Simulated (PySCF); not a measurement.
Species: C2H4B2Cl2F2.
Atom-mapped SMILES: `[F:1][B:2]([F:3])[CH2:4][CH2:5][B:6]([Cl:7])[Cl:8]` (hydrogens: H9, H10 on C4; H11, H12 on C5)

Structure used (PBE0-D3(BJ)/def2-SVP), in Å, numbered top down from 1:
```xyz
12
C2H4B2Cl2F2 angstrom
F     -2.0145    1.9029   -0.3103
B     -1.5034    0.7118   -0.0478
F     -2.0122   -0.3074   -0.7251
C     -0.4448    0.4802    1.0821
C      0.5276   -0.6671    0.8084
B      1.4184   -0.5122   -0.4644
Cl     1.0253    0.6879   -1.6918
Cl     2.8122   -1.5335   -0.7374
H      0.0926    1.4217    1.2760
H     -1.0225    0.2750    2.0033
H     -0.0240   -1.6161    0.6551
H      1.1841   -0.8717    1.6715
```

Computed with PySCF at wB97X-D/def2-SVPD, non-relativistic, on one gas-phase PBE0-D3(BJ)/def2-SVP geometry that isn't relaxed in the solvent. The solvent is an IEF-PCM continuum (van der Waals radii × 1.2), and excitations are vertical TDDFT with non-equilibrium linear response and a frozen core. Only the electrostatic response of the medium enters.

Gas-phase singlets (H = HOMO, L = LUMO):

```tsv
state	E (eV)	λ (nm)	f	leading configuration
S1	6.199	200	0.000	H→L 94%
S2	6.400	194	0.000	H-1→L 95%
S3	7.307	170	0.129	H-2→L 80%
S4	7.532	165	0.029	H-3→L 78%
S5	8.026	154	0.064	H-4→L 93%
```

Problem. What are the lowest 5 singlets in cyclohexane (ε = 2.017)?

Solution. 
```tsv
state	E (eV)	λ (nm)	f	leading configuration	change by rank (eV)
S1	6.215	199	0.001	H→L 94%	+0.016
S2	6.438	193	0.000	H-1→L 94%	+0.038
S3	7.282	170	0.167	H-2→L 68%	-0.025
S4	7.502	165	0.049	H-3→L 67%	-0.030
S5	7.980	155	0.087	H-4→L 94%	-0.046
```

Problem. How do the frontier levels move from gas to cyclohexane?

Solution. 
```json
{"orbital": "LUMO+2", "gas (eV)": "2.15", "solvent (eV)": "2.20", "change (eV)": "+0.05", "Löwdin shares, gas": "B2 40 %, F1 12 %, F3 10 %, Cl8 8 %", "Löwdin shares, solvent": "B2 40 %, F1 12 %, Cl8 10 %, F3 10 %"}
{"orbital": "LUMO+1", "gas (eV)": "1.42", "solvent (eV)": "1.50", "change (eV)": "+0.08", "Löwdin shares, gas": "B6 45 %, Cl8 13 %, Cl7 11 %, B2 10 %", "Löwdin shares, solvent": "B6 45 %, Cl8 14 %, Cl7 12 %, B2 11 %"}
{"orbital": "LUMO", "gas (eV)": "0.30", "solvent (eV)": "0.41", "change (eV)": "+0.11", "Löwdin shares, gas": "B6 44 %, Cl7 18 %, Cl8 17 %, C5 12 %", "Löwdin shares, solvent": "B6 45 %, Cl7 18 %, Cl8 17 %, C5 12 %"}
{"orbital": "HOMO", "gas (eV)": "-11.09", "solvent (eV)": "-11.00", "change (eV)": "+0.09", "Löwdin shares, gas": "Cl8 58 %, C5 10 %, B6 10 %, Cl7 9 %", "Löwdin shares, solvent": "Cl8 53 %, C5 13 %, B6 11 %, Cl7 8 %"}
{"orbital": "HOMO-1", "gas (eV)": "-11.31", "solvent (eV)": "-11.23", "change (eV)": "+0.08", "Löwdin shares, gas": "Cl7 62 %, C5 11 %, Cl8 9 %, B6 8 %", "Löwdin shares, solvent": "Cl7 63 %, Cl8 12 %, C5 10 %, B6 7 %"}
{"orbital": "HOMO-2", "gas (eV)": "-11.57", "solvent (eV)": "-11.47", "change (eV)": "+0.10", "Löwdin shares, gas": "Cl8 38 %, Cl7 17 %, C4 12 %, C5 7 %", "Löwdin shares, solvent": "Cl8 31 %, C4 17 %, C5 10 %, Cl7 9 %"}
{"orbital": "HOMO-3", "gas (eV)": "-11.74", "solvent (eV)": "-11.66", "change (eV)": "+0.08", "Löwdin shares, gas": "Cl7 26 %, Cl8 17 %, C4 16 %, B2 9 %", "Löwdin shares, solvent": "Cl7 34 %, Cl8 25 %, C4 11 %, B6 7 %"}
```

The HOMO–LUMO gap goes from 11.39 to 11.41 eV. Rows go by rank; for HOMO-3 and HOMO-2 the atom shares or the degeneracy differ between the runs, so the row needn't follow one orbital.

Hardware: one thread of an Arm Neoverse V2, on a shared host. Cost: 33 s, 1.0 GiB resident at most. This is the whole response run at wB97X-D/def2-SVPD in cyclohexane, SCF included.
